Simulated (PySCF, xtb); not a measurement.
C₃H₆BNO₂, SMILES N1=COCB(O)C1.

GFN2-xTB run with xtb at its own geometry gives an orbital gap of 3.99 eV and a dipole moment of 3.94 D.

Geometry: ωB97X-D3(BJ)/def2-SVP. This is a generated structure with no PubChem entry under its InChIKey; it may be hypothetical. One conformer was computed; it need not be the lowest.

Question: What does PBE/def2-TZVP run with PySCF give? (The exact figures need the calculation; the answer reports its results.)

Answer: gap 4.29 eV (levels -5.38 and -1.09 eV), dipole 3.31 D.
